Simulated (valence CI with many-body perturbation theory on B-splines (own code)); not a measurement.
**No³⁰⁺: calculated level list**

Level of theory: valence CI with perturbative core correlation (CI+MBPT): four valence electrons over a frozen Dirac-Fock core [Xe] 4f14, a basis of 7 s, 7 p, 8 d, 6 f, 4 g, 1 h functions for each j, with the one-electron correlation potential Σ1 (screened to all orders), the two-electron term Σ2, the three-electron term Σ3, Breit, model QED; selected single and double excitations, second order for the rest, scaled by the run's own slope (own B-spline code, finite nucleus).

No measured spectrum was set against this ion. As an estimate, large intervals hold to a few tenths of a per cent, small ones and those within an open d or f shell to about a per cent. The list stops below the first excitations out of the core.

Levels 1 to 34 of 34, with energies above the lowest level, (5d3/2^4) J=0. "Leading %" is the weight of the configuration and term that name the level; weights of strongly mixed levels are sums over their largest components and can fall short. In the jj column 3d3/2^4 stands for four electrons in 3d with j = 3/2.

```
No.  Configuration  Term  J  E (cm⁻¹)  Leading %               Leading jj      g  Second component
  1            5d4    3P  0         0         60           5d3/2^4 (99 %)              25 % 5d4 5D
  2            5d4    5D  1    154130         57     5d3/2^3 5d5/2 (99 %)  1.498       43 % 5d4 3P
  3            5d4    3F  4    182870         28     5d3/2^3 5d5/2 (99 %)  1.064       24 % 5d4 1G
  4            5d4    5D  2    187370         31     5d3/2^3 5d5/2 (96 %)  1.198       19 % 5d4 3D
  5            5d4    3F  3    194310         31     5d3/2^3 5d5/2 (97 %)  1.113       20 % 5d4 3G
  6            5d4    5D  0    328380         67   5d3/2^2 5d5/2^2 (98 %)              23 % 5d4 1S
  7            5d4    5D  2    328510         56   5d3/2^2 5d5/2^2 (97 %)  1.309       13 % 5d4 1D
  8            5d4    3H  4    336520         40   5d3/2^2 5d5/2^2 (99 %)  1.146       34 % 5d4 5D
  9            5d4    5D  3    338610         49   5d3/2^2 5d5/2^2 (96 %)  1.190       30 % 5d4 3G
 10            5d4    3H  5    349430         66  5d3/2^2 5d5/2^2 (100 %)  1.087       34 % 5d4 3G
 11            5d4    3D  1    357620         43   5d3/2^2 5d5/2^2 (98 %)  1.061       39 % 5d4 3P
 12            5d4    1I  6    358010         54   5d3/2^2 5d5/2^2 (99 %)  1.073       46 % 5d4 3H
 13            5d4    3F  3    364910         45   5d3/2^2 5d5/2^2 (98 %)  1.062       22 % 5d4 3D
 14            5d4    3G  4    368240         53   5d3/2^2 5d5/2^2 (99 %)  1.036       40 % 5d4 1G
 15            5d4    3F  2    370170         34   5d3/2^2 5d5/2^2 (98 %)  1.076       29 % 5d4 3P
 16            5d4    3F  2    397360         52   5d3/2^2 5d5/2^2 (98 %)  0.977       28 % 5d4 3P
 17            5d4    3F  4    407310         65   5d3/2^2 5d5/2^2 (98 %)  1.183       29 % 5d4 1G
 18            5d4    1D  2    433500         46   5d3/2^2 5d5/2^2 (96 %)  1.105       27 % 5d4 3P
 19            5d4    3P  0    468370         50   5d3/2^2 5d5/2^2 (91 %)              49 % 5d4 1S
 20            5d4    5D  4    511420         40     5d3/2 5d5/2^3 (97 %)  1.178       23 % 5d4 3H
 21            5d4    3F  3    513220         41     5d3/2 5d5/2^3 (98 %)  1.218       33 % 5d4 5D
 22            5d4    3D  1    523860         47     5d3/2 5d5/2^3 (98 %)  1.028       29 % 5d4 3P
 23            5d4    3G  5    528860         66    5d3/2 5d5/2^3 (100 %)  1.141       34 % 5d4 3H
 24            5d4    3H  6    531680         54     5d3/2 5d5/2^3 (99 %)  1.088       46 % 5d4 1I
 25            5d4    3F  2    544250         45     5d3/2 5d5/2^3 (97 %)  1.063       37 % 5d4 3P
 26            5d4    3D  3    549150         36     5d3/2 5d5/2^3 (99 %)  1.090       30 % 5d4 1F
 27            5d4    1S  0    564280         72     5d3/2 5d5/2^3 (89 %)              23 % 5d4 3P
 28            5d4    3P  1    577950         87     5d3/2 5d5/2^3 (99 %)  1.404        9 % 5d4 3D
 29            5d4    3F  3    579400         63     5d3/2 5d5/2^3 (99 %)  1.061       33 % 5d4 1F
 30            5d4    1G  4    582530         63     5d3/2 5d5/2^3 (98 %)  1.054       24 % 5d4 3F
 31            5d4    1D  2    588330         57     5d3/2 5d5/2^3 (94 %)  1.122       27 % 5d4 3P
 32            5d4    3F  4    708360         46           5d5/2^4 (98 %)  1.171       21 % 5d4 1G
 33            5d4    1D  2    727570         31           5d5/2^4 (97 %)  1.129       25 % 5d4 3D
 34            5d4    3P  0    779840         55           5d5/2^4 (95 %)              42 % 5d4 1S
```

The ionisation energy to 5d3 4F_3/2 of the next ion comes out as 935.43 eV (NIST: 934 ± 4 eV (theoretical)). All 34 levels together are meant to be complete up to 838300 cm⁻¹.

Run time: the run behind this took 2.4 min of wall time on one thread of Intel Xeon at 2.3 GHz. The host was shared, so the time is rough.
